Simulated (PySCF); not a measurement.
Start geometry of `FB(F)CCBr` from GFN2-xTB (Å):
```
atom  x, y, z in Å
F1     1.8583   -0.3702   -1.1799
B2     1.5013    0.2133   -0.0435
F3     2.4955    0.7336    0.6131
C4     0.0549    0.2748    0.4981
C5    -0.9918   -0.3887   -0.4380
Br6   -2.8013   -0.2752    0.3076
H7    -0.0101   -0.2073    1.4861
H8    -0.2451    1.3213    0.6713
H9    -0.7808   -1.4353   -0.5509
H10   -1.0304    0.1128   -1.3851
```

Task: What comes out of this run: PBE0-D3(BJ)/def2-SVP geometry optimisation, gas phase (PySCF 2.14.0)?

Result: 
```
atom  x, y, z in Å
F1     1.3271   -0.2329   -1.7425
B2     1.4143    0.2617   -0.5208
F3     2.5918    0.7353   -0.1607
C4     0.1927    0.3041    0.4596
C5    -1.0309   -0.4354   -0.0288
Br6   -2.5189   -0.3072    1.2226
H7     0.5213   -0.0775    1.4409
H8    -0.0405    1.3699    0.6382
H9    -0.8441   -1.5099   -0.1547
H10   -1.4054   -0.0368   -0.9803
```

The energy falls by 0.087 eV over 6 energy and gradient evaluations, the largest force component goes from 0.0327 to 3.4e-04 Eh/bohr, and the atoms move by 0.079 Å rms after alignment. The bond that changes most is C4–C5 (sp3 carbon bound to boron to sp3 C–Br carbon), which shortens by 0.042 Å. Bonds longer at the end by more than 0.005 Å: 4 of 9; shorter: 3. Among the angles that change most is H9–C5–H10, from 111.7° to 108.3°. Among the dihedrals that turn most is F1–B2–C4–H7, from 121° to 133°. Rotational constants go from 8342, 681.4, 634.9 to 8190, 686.8, 639.0 MHz. The orientation of the end geometry is arbitrary; only internal coordinates are fixed.

The run used 122 basis functions and 41 SCF cycles in all. Time: 35 s; peak memory 0.47 GiB. Hardware: one thread, Arm Neoverse V2 (aarch64), no GPU, shared host with 96 logical CPUs at a one-minute load of 22.

Stationary, but not proved a minimum. The numbers are those of one conformer.
